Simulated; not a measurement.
Results of a calculation; reference values are marked as such.
Fl, configuration [Rn] 5f14 6d10 7s1 7p2 6f1 (a chosen configuration; the ground configuration is not known).

Code: a radial shooting solver on a logarithmic mesh with Libxc functionals. Model: Dirac Kohn-Sham, LDA (Slater exchange, Perdew-Wang correlation), spin-unpolarised, spherical densities, finite nucleus; open shells fill j = l - 1/2 first; Fermi nuclear charge, rms radius 6.1 fm (estimated from 0.836 A^(1/3) + 0.57 fm).

Energy parts (hartree):
| part | energy |
|---|---|
| total | -49721.5177 |
| kinetic | 72440.6888 |
| electron-nucleus | -139046.2295 |
| Hartree | 17589.0800 |
| exchange-correlation | -705.0571 |

Orbitals (lengths in bohr, moments of r in powers of bohr; <r^-3> diverges for s and p1/2):
orbital  occ.  eigenvalue (hartree)     <r^-3>
1s1/2       2             -7378.625          -
2s1/2       2             -1512.666          -
2p1/2       2             -1478.123          -
2p3/2       4             -1037.142      79410
3s1/2       2             -407.1272          -
3p1/2       2             -389.3139          -
3p3/2       4             -282.3855      21770
3d3/2       4             -253.5096       3953
3d5/2       6             -235.6595       2585
4s1/2       2             -117.4434          -
4p1/2       2             -108.5254          -
4p3/2       4             -77.87854       6433
4d3/2       4             -63.78832       1148
4d5/2       6             -58.93861      722.0
4f5/2       6             -40.45802      197.7
4f7/2       8             -39.02234      178.3
5s1/2       2             -31.19846          -
5p1/2       2             -27.13761          -
5p3/2       4             -18.21101       1866
5d3/2       4             -12.24565      302.7
5d5/2       6             -10.99910      186.1
6s1/2       2              -6.12275          -
6p1/2       2              -4.61434          -
5f5/2       6              -3.92156      38.66
5f7/2       8              -3.65006      34.24
6p3/2       4              -2.67216      380.1
6d3/2       4              -0.92831      40.98
6d5/2       6              -0.76665      23.40
7s1/2       1              -0.75921          -
7p1/2       2              -0.42993          -
7p3/2       0              -0.24422      32.60
6f5/2       1              -0.01609  0.0005668
6f7/2       0              -0.01609  0.0005510

The highest occupied level is 6f5/2 at -0.438 eV. The configuration is held as typed, so some empty levels lie below it. Summed over all electrons, <r^2> = 401.4 bohr^2, which gives a Langevin (diamagnetic) susceptibility term of -318 x 10^-6 cm^3/mol.

The run behind this took 0.24 s of wall time on one thread (processor not recorded).
